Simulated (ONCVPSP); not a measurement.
**PBEsol ONCV dataset for Tl, scalar-relativistic all-electron reference.**

Input for ONCVPSP 4.0.1:

```
# ATOM AND REFERENCE CONFIGURATION
# atsym  z   nc   nv     iexc    psfile
  Tl 81.00   12    2  -116133      upf
#
#   n    l    f
    1    0    2.00
    2    0    2.00
    2    1    6.00
    3    0    2.00
    3    1    6.00
    3    2   10.00
    4    0    2.00
    4    1    6.00
    4    2   10.00
    4    3   14.00
    5    0    2.00
    5    1    6.00
    5    2   10.00
    6    0    2.00
#
# PSEUDOPOTENTIAL AND OPTIMIZATION
# lmax
    3
#
#   l,   rc,      ep,       ncon, nbas, qcut
    0    1.70    0.00    5    9    3.80
    1    2.20    0.21    4    9    3.60
    2    2.15    0.00    4    9    6.50
    3    1.80    0.30    4    8    6.50
#
# LOCAL POTENTIAL
# lloc, lpopt,  rc(5),   dvloc0
    4    5    1.40    2.00
#
# VANDERBILT-KLEINMAN-BYLANDER PROJECTORs
# l, nproj, debl
    0    2    1.30
    1    3    1.00
    2    2    0.40
    3    1    1.00
#
# MODEL CORE CHARGE
# icmod, fcfact, rcfact
    3    3.25    1.35
#
# LOG DERIVATIVE ANALYSIS
# epsh1, epsh2, depsh
   -2.00    5.00    0.02
#
# OUTPUT GRID
# rlmax, drl
    6.00    0.01
#
# TEST CONFIGURATIONS
# ncnf
    4
# nvcnf
#   n    l    f
    3
    5    2   10.00
    6    0    2.00
    6    1    1.00
#
    2
    5    2   10.00
    6    0    1.00
#
    2
    5    2   10.00
    6    0    0.00
#
    3
    5    2   10.00
    6    0    2.00
    6    1    0.50
#
```

Command:

```bash
oncvpsp.x < Tl.dat > Tl.out
```

Resulting log (shortened: citation, most of the input echo, consistency checks and plot data are left out):

```
ONCVPSP  (Optimized Norm-Conservinng Vanderbilt PSeudopotential)
scalar-relativistic version 4.0.1

#   n    l    f        energy (Ha)
    1    0    2.00    -3.1463454E+03
    2    0    2.00    -5.6042876E+02
    2    1    6.00    -4.8202494E+02
    3    0    2.00    -1.3396714E+02
    3    1    6.00    -1.1140811E+02
    3    2   10.00    -8.8050994E+01
    4    0    2.00    -3.0095713E+01
    4    1    6.00    -2.2702207E+01
    4    2   10.00    -1.4044076E+01
    4    3   14.00    -4.4608803E+00
    5    0    2.00    -5.0844395E+00
    5    1    6.00    -3.0653300E+00
    5    2   10.00    -8.3724118E-01
    6    0    2.00    -6.0185733E-01

Reference configufation results
  iterations    19
  all-electron total energy (Ha)   -2.02402799D+04

Begin loop to  construct optimized pseudo wave functions
and semi-local pseudopoentials for all angular momenta

   Wellstate for l =  0  n =  7
     eigenvalue =   0.6981
     asymptotic potential =   1.1981
     half-point radius =  3.3750

Calculating optimized projector #   1

 for l=   0

    Fraction of norm inside rc  0.186463
    Optimizing pswf for qcut=   3.79 a_B^-1,  ecut=   7.19 Ha

optimize: ERROR ps0norm > uunorm, code will stop
```

The run stopped because the continuity conditions at rc already need more norm inside rc than the all-electron wave has, so norm conservation cannot be met.

The run took about 0.41 s on one core of a shared server CPU.
